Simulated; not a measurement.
`[Br][AlH][Br]`. Charge 0, multiplicity 1.

Cartesian coordinates in Å:
```
Br 1.7743 -0.6626 1.0251
Al -0.1286 0.0792 0.1022
Br -0.4130 -0.1760 -2.1062
H -1.2328 0.7594 0.9790
```

(1) What are the harmonic wavenumbers in cm⁻¹ at PBE0-D4/def2-TZVP (finite differences of forces, unscaled)? (An estimate is asked.)

(2) Is this a minimum?

(3) Give the ideal-gas thermochemistry at 298.15 K and 1 bar (rigid rotor, harmonic oscillator; point group C2v, symmetry number 2).

(4) And at 400, 500, 600, 800 and 1000 K?

## Answers

(1) The calculation gave: 106, 363, 432, 480, 635, 2001.

(2) Yes, all 6 modes are real.

(3) Zero-point energy 24.0 kJ/mol; H(298) − E = 38.5 kJ/mol; entropy 312.0 J/(mol·K), of which translation 174.1, rotation 111.1, vibration 26.8; G(298) − E = -54.5 kJ/mol.

(4) 
| T (K) | H − E (kJ/mol) | S (J/mol/K) | G − E (kJ/mol) |
| --- | --- | --- | --- |
| 400 | 45.2 | 331.3 | -87.3 |
| 500 | 52.1 | 346.8 | -121.3 |
| 600 | 59.3 | 359.9 | -156.6 |
| 800 | 74.2 | 381.3 | -230.8 |
| 1000 | 89.6 | 398.5 | -308.9 |

Wall-clock times of runs on this molecule (4 atoms): PBE0-D4/def2-TZVP relaxation, 11 s; PBE0-D4/def2-TZVP vibrational analysis, 33 s. They ran on 2 threads (processor not recorded). The program was a development build.
